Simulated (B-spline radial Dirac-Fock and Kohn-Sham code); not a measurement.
The computed values come from a radial B-spline solver: relaxed Dirac-Fock hole states (ΔSCF) with Breit and QED corrections and a finite nucleus. Free neutral atoms.

Problem. Order these X-ray lines by photon energy, lowest first.
A. Fm Lβ3
B. Te Kα2
C. Pa Lβ15
D. Fm Lγ5
E. Bk Lγ3
F. Sb Kβ2'

Solution. C (15978.8 eV), A (22169.4 eV), E (24012.0 eV), D (24682.5 eV), B (27199.3 eV), F (30383.4 eV).
